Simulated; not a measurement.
Species: Sg III. Configuration: [Hg] 5f14 6p5 6d4 7s1 (not the ground configuration). Method: non-relativistic Kohn-Sham, PBE, spin-unpolarised, spherical densities, point nucleus; relativity is left out, which matters for an element this heavy; computed with a radial shooting solver on a logarithmic mesh with Libxc functionals. Some entries of the table are withheld. Estimate them.

orbital,occ.,eigenvalue (hartree),<r^2> (bohr^2),r(max) (bohr)
1s,2,-4955.128,0.0002713,0.009468
2s,2,-885.0575,0.004121,0.05103
2p,6,(1),0.003014,0.03942
3s,2,-234.2001,0.02430,0.1367
3p,6,-221.7478,0.02201,0.1277
3d,10,-198.4717,0.01643,0.09893
4s,2,-64.17365,(2),(3)
4p,6,-58.13359,0.1028,0.2883
4d,10,-46.79440,0.09856,0.2743
4f,14,-30.85872,0.08568,0.2265
5s,2,-15.20490,0.4076,0.5802
5p,6,-12.64872,0.4334,0.5913
5d,10,-8.04952,0.5028,0.6163
6s,2,-2.77047,1.944,1.212
5f,14,-2.36435,0.7746,0.6800
6p,5,-2.00187,2.365,1.305
6d,4,-0.85972,4.309,1.620
7s,1,-0.64255,11.25,2.877

Answer. 
(1) 2p eigenvalue (hartree): -860.4001
(2) 4s <r^2> (bohr^2): 0.1039
(3) 4s r(max) (bohr): 0.2927

Cost: the calculation behind this took 0.15 s of wall time on one thread (processor not recorded).
